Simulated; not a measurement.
Born–Oppenheimer molecular dynamics of CH$_{5}$As (7 atoms, charge 0, multiplicity 1). It starts at the highest image of a converged band. Of that band: Neighbouring images differ by up to 1.7 eV, so the band resolves the path poorly. A vibrational analysis at the climbing image gives one clearly imaginary mode, 1019i cm⁻¹: a first-order saddle point.

Theory: RKS r2SCAN-D4/def2-TZVP.

```
ensemble                      : NVE (velocity Verlet)
time step                     : 0.5 fs
steps asked                   : 200
starting velocities drawn for : 300 K
seed                          : 9191
```

Frames 0.5 fs apart, positions in Å, forces in eV/Å.

Velocities at 55 fs (Å/ps):

```
C 8.42 5.01 -9.79
As -2.08 -1.94 -0.88
H 36.56 -7.66 -44.75
H -39.68 -24.61 128.45
H -2.93 -5.45 43.54
H 75.49 100.44 16.61
H -15.54 21.58 37.90
```

```xyz
7
Properties=species:S:1:pos:R:3:forces:R:3 time_fs=55 energy_less_start_eV=-2.169 T=3650
C -0.743 -1.093 -0.521 2.33 -1.01 -2.20
As 0.556 0.624 0.462 -1.73 -2.17 -0.04
H -0.725 -2.013 0.131 0.76 1.20 -0.15
H 0.186 -1.147 -1.329 -2.51 -0.56 1.83
H -1.724 -1.349 -1.128 1.50 2.02 1.11
H -0.545 1.297 1.268 0.02 0.24 -0.16
H 0.551 1.593 -0.678 -0.38 0.28 -0.39
7
Properties=species:S:1:pos:R:3:forces:R:3 time_fs=55.5 energy_less_start_eV=-2.378 T=3965
C -0.739 -1.091 -0.526 1.80 -1.01 -1.33
As 0.555 0.623 0.461 -1.66 -2.12 0.08
H -0.706 -2.015 0.108 0.64 1.13 0.13
H 0.163 -1.160 -1.263 -1.83 -0.44 0.89
H -1.724 -1.349 -1.105 1.41 2.00 0.90
H -0.507 1.347 1.276 -0.02 0.12 -0.13
H 0.542 1.604 -0.660 -0.34 0.32 -0.53
7
Properties=species:S:1:pos:R:3:forces:R:3 time_fs=56 energy_less_start_eV=-2.483 T=4119
C -0.734 -1.089 -0.531 0.78 -0.87 -0.04
As 0.554 0.622 0.461 -1.61 -2.03 0.19
H -0.685 -2.015 0.086 0.49 0.99 0.45
H 0.136 -1.174 -1.194 -0.57 -0.37 -0.47
H -1.720 -1.345 -1.079 1.24 1.95 0.65
H -0.470 1.398 1.284 -0.04 -0.02 -0.13
H 0.533 1.616 -0.643 -0.30 0.34 -0.65
7
Properties=species:S:1:pos:R:3:forces:R:3 time_fs=56.5 energy_less_start_eV=-2.411 T=4003
C -0.729 -1.087 -0.537 -0.91 -0.51 1.72
As 0.552 0.620 0.460 -1.56 -1.90 0.28
H -0.663 -2.012 0.065 0.32 0.80 0.80
H 0.107 -1.189 -1.127 1.47 -0.40 -2.27
H -1.714 -1.335 -1.052 0.99 1.85 0.35
H -0.432 1.449 1.292 -0.05 -0.18 -0.14
H 0.524 1.629 -0.627 -0.25 0.34 -0.74
7
Properties=species:S:1:pos:R:3:forces:R:3 time_fs=57 energy_less_start_eV=-2.133 T=3579
C -0.724 -1.085 -0.542 -3.19 0.11 3.76
As 0.551 0.619 0.460 -1.52 -1.72 0.35
H -0.641 -2.008 0.045 0.12 0.56 1.17
H 0.082 -1.204 -1.065 4.20 -0.60 -4.34
H -1.705 -1.322 -1.025 0.65 1.71 0.02
H -0.395 1.500 1.299 -0.04 -0.36 -0.16
H 0.513 1.642 -0.613 -0.21 0.30 -0.80
7
Properties=species:S:1:pos:R:3:forces:R:3 time_fs=57.5 energy_less_start_eV=-1.743 T=2997
C -0.720 -1.083 -0.546 -5.34 0.93 5.57
As 0.550 0.618 0.460 -1.48 -1.50 0.38
H -0.618 -2.002 0.029 -0.09 0.30 1.54
H 0.067 -1.222 -1.013 6.93 -0.94 -6.12
H -1.694 -1.304 -0.997 0.19 1.53 -0.35
H -0.357 1.549 1.306 -0.04 -0.55 -0.20
H 0.503 1.657 -0.601 -0.18 0.23 -0.82
7
Properties=species:S:1:pos:R:3:forces:R:3 time_fs=58 energy_less_start_eV=-1.457 T=2572
C -0.717 -1.081 -0.549 -6.07 1.67 6.43
As 0.549 0.617 0.459 -1.44 -1.26 0.37
H -0.595 -1.995 0.016 -0.29 0.05 1.86
H 0.069 -1.241 -0.976 8.35 -1.18 -6.88
H -1.683 -1.283 -0.970 -0.38 1.32 -0.74
H -0.320 1.597 1.312 -0.03 -0.74 -0.23
H 0.491 1.671 -0.591 -0.14 0.14 -0.82
7
Properties=species:S:1:pos:R:3:forces:R:3 time_fs=58.5 energy_less_start_eV=-1.434 T=2526
C -0.715 -1.078 -0.551 -4.53 1.99 6.12
As 0.547 0.615 0.459 -1.40 -0.99 0.34
H -0.573 -1.988 0.008 -0.47 -0.15 2.10
H 0.090 -1.264 -0.956 7.58 -1.05 -6.39
H -1.673 -1.258 -0.945 -1.05 1.10 -1.12
H -0.283 1.643 1.318 -0.04 -0.92 -0.26
H 0.480 1.687 -0.583 -0.10 0.01 -0.78
7
Properties=species:S:1:pos:R:3:forces:R:3 time_fs=59 energy_less_start_eV=-1.592 T=2752
C -0.714 -1.076 -0.552 -1.34 1.79 5.10
As 0.546 0.614 0.458 -1.34 -0.71 0.27
H -0.552 -1.982 0.005 -0.62 -0.24 2.21
H 0.130 -1.289 -0.950 5.14 -0.51 -5.12
H -1.665 -1.231 -0.923 -1.72 0.89 -1.46
H -0.245 1.688 1.323 -0.06 -1.09 -0.28
H 0.468 1.702 -0.577 -0.06 -0.12 -0.72
7
Properties=species:S:1:pos:R:3:forces:R:3 time_fs=59.5 energy_less_start_eV=-1.744 T=2980
C -0.714 -1.072 -0.551 2.08 1.27 4.01
As 0.544 0.613 0.458 -1.28 -0.43 0.17
H -0.533 -1.976 0.007 -0.75 -0.22 2.19
H 0.182 -1.315 -0.957 2.30 0.18 -3.73
H -1.662 -1.202 -0.904 -2.23 0.72 -1.70
H -0.208 1.729 1.327 -0.09 -1.25 -0.30
H 0.456 1.717 -0.573 -0.02 -0.27 -0.65
7
Properties=species:S:1:pos:R:3:forces:R:3 time_fs=60 energy_less_start_eV=-1.791 T=3056
C -0.713 -1.069 -0.550 4.68 0.67 3.16
As 0.543 0.611 0.458 -1.20 -0.17 0.05
H -0.515 -1.971 0.014 -0.87 -0.09 2.05
H 0.239 -1.340 -0.973 -0.05 0.79 -2.58
H -1.664 -1.171 -0.889 -2.44 0.61 -1.80
H -0.172 1.768 1.331 -0.13 -1.38 -0.31
H 0.444 1.731 -0.570 0.02 -0.42 -0.57
7
Properties=species:S:1:pos:R:3:forces:R:3 time_fs=60.5 energy_less_start_eV=-1.742 T=2985
C -0.711 -1.065 -0.548 6.14 0.12 2.53
As 0.541 0.610 0.457 -1.10 0.08 -0.08
H -0.499 -1.966 0.026 -0.97 0.11 1.81
H 0.297 -1.364 -0.996 -1.70 1.22 -1.72
H -1.671 -1.139 -0.878 -2.24 0.54 -1.73
H -0.135 1.803 1.334 -0.19 -1.50 -0.32
H 0.432 1.744 -0.568 0.06 -0.57 -0.49
```

Of the whole run (100 fs, mean temperature of the second half 3140 K): The conserved energy stayed within 3.8 meV per atom of its start (net change 0.16 meV per atom), so there is no drift, though single steps change it by up to 28 meV in the whole system, a sign of fast motions only just resolved. The kinetic energy rose, since the run started high on the potential surface and went downhill. A run of 0.1 ps of so small a system gives no equilibrium averages. The orbitals stay closed-shell, which can raise the energy where a bond breaks towards radicals; this wasn't checked here.

Run time: 2.3 min on 2 threads of AMD EPYC 9R45 (Zen 5) (shared host), peak memory 0.2 GiB.
